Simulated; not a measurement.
Results of a calculation; reference values are marked as such.
Hf V, 68 electrons, occupied as [Xe] 4f14.

Level of theory: Dirac Kohn-Sham, revPBE, spin-unpolarised, spherical densities, point nucleus (a radial shooting solver on a logarithmic mesh with Libxc functionals).

Energy parts (Ry):
part                       energy
total                 -30190.4342
kinetic                33779.6285
electron-nucleus      -74990.2919
Hartree                11638.1136
exchange-correlation    -617.8844

Orbitals (lengths in bohr, moments of r in powers of bohr; r(max) is where P^2 peaks):
| orbital | occ. | eigenvalue (Ry) | <r> | <r^2> | r(max) | small-component weight |
|---|---|---|---|---|---|---|
| 1s1/2 | 2 | -4795.362 | 0.01898 | 0.0004949 | 0.01190 | 7.34e-02 |
| 2s1/2 | 2 | -822.0741 | 0.07976 | 0.007580 | 0.06824 | 1.65e-02 |
| 2p1/2 | 2 | -785.1569 | 0.06612 | 0.005433 | 0.05092 | 1.66e-02 |
| 2p3/2 | 4 | -697.5541 | 0.07385 | 0.006639 | 0.05754 | 1.51e-02 |
| 3s1/2 | 2 | -189.6264 | 0.2081 | 0.04966 | 0.1924 | 5.41e-03 |
| 3p1/2 | 2 | -173.2865 | 0.1981 | 0.04570 | 0.1804 | 5.35e-03 |
| 3p3/2 | 4 | -154.5107 | 0.2124 | 0.05236 | 0.1940 | 4.92e-03 |
| 3d3/2 | 4 | -126.9110 | 0.1863 | 0.04079 | 0.1524 | 4.80e-03 |
| 3d5/2 | 6 | -122.8163 | 0.1908 | 0.04263 | 0.1562 | 4.68e-03 |
| 4s1/2 | 2 | -40.61263 | 0.4681 | 0.2477 | 0.4378 | 1.76e-03 |
| 4p1/2 | 2 | -33.92155 | 0.4747 | 0.2567 | 0.4384 | 1.67e-03 |
| 4p3/2 | 4 | -29.62866 | 0.5075 | 0.2933 | 0.4674 | 1.51e-03 |
| 4d3/2 | 4 | -18.64664 | 0.5287 | 0.3245 | 0.4660 | 1.31e-03 |
| 4d5/2 | 6 | -17.86074 | 0.5402 | 0.3387 | 0.4753 | 1.27e-03 |
| 5s1/2 | 2 | -7.90965 | 1.125 | 1.420 | 1.015 | 3.78e-04 |
| 5p1/2 | 2 | -5.98653 | 1.239 | 1.733 | 1.094 | 3.09e-04 |
| 5p3/2 | 4 | -5.38540 | 1.333 | 2.005 | 1.176 | 2.70e-04 |
| 4f5/2 | 6 | -4.31610 | 0.6636 | 0.5626 | 0.4522 | 8.48e-04 |
| 4f7/2 | 8 | -4.18720 | 0.6750 | 0.5834 | 0.4574 | 8.28e-04 |

The highest occupied level is 4f7/2 at -56.970 eV. The density falls to 0.001 e/bohr^3 at r = 2.88 bohr. Summed over all electrons, <r^2> = 28.75 bohr^2, which gives a Langevin (diamagnetic) susceptibility term of -22.8 x 10^-6 cm^3/mol. For comparison, the ionisation energy in NIST's Atomic Spectra Database is 68.37 eV (semi-empirical). In exact Kohn-Sham theory the highest level is minus the ionisation energy, but local and semilocal functionals leave it too shallow, through self-interaction and a potential that decays too fast; potentials with the right tail come closer.

Timing: the calculation behind this took 0.17 s on one thread (processor not recorded).
